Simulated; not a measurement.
Zr+, configuration [Kr] 4d2 5s1 (the NIST ground configuration). All-electron calculation, Dirac Kohn-Sham, PBEsol, spin-unpolarised, spherical densities, finite nucleus; open shells fill j = l - 1/2 first; Fermi nuclear charge, rms radius 4.2694 fm. Program: a radial shooting solver on a logarithmic mesh with Libxc functionals.

X-ray form factor f0, the Fourier transform of the density (f0(0) = 39):

sin(theta)/lambda (1/angstrom)  f0 (electrons)
0.05                                    38.212
0.1                                     36.252
0.15                                    33.848
0.2                                     31.440
0.25                                    29.178
0.3                                     27.107
0.4                                     23.604
0.5                                     20.880
0.6                                     18.675
0.8                                     14.984
1                                       11.888
1.25                                     9.029
1.5                                      7.260
2                                        5.565

The run behind this took 0.11 s of wall time on one thread (processor not recorded).
